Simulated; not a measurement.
Results at the PBE0-D4/def2-TZVP geometry: size of the dipole moment (ωB97M-V/def2-TZVPP) 1.13 D; size of the dipole moment (PBE/def2-TZVPP) 1.15 D; HOMO–LUMO gap (PBE/def2-TZVPP) 4.61 eV.

(1) Which molecule gave them?
A. `FBOCS`
B. `[Cl][GeH]1[CH2][O]1`
C. `O[CH]([AlH2])[SiH3]`
D. `C[SiH]([SiH3])[SbH2]`

## Answers

(1) D. The others give `[Cl][GeH]1[CH2][O]1`: 2.43, 2.18, 4.28; `FBOCS`: 1.90, 1.82, 5.18; `O[CH]([AlH2])[SiH3]`: 1.56, 1.44, 3.75.

Wall-clock times of runs on species here: PBE0-D4/def2-TZVP vibrational analysis (4 runs), 51 s to 5.4 min each. They ran on 2 to 4 threads of various AMD EPYC and Intel Xeon processors (where recorded). Some shared hosts; development build.
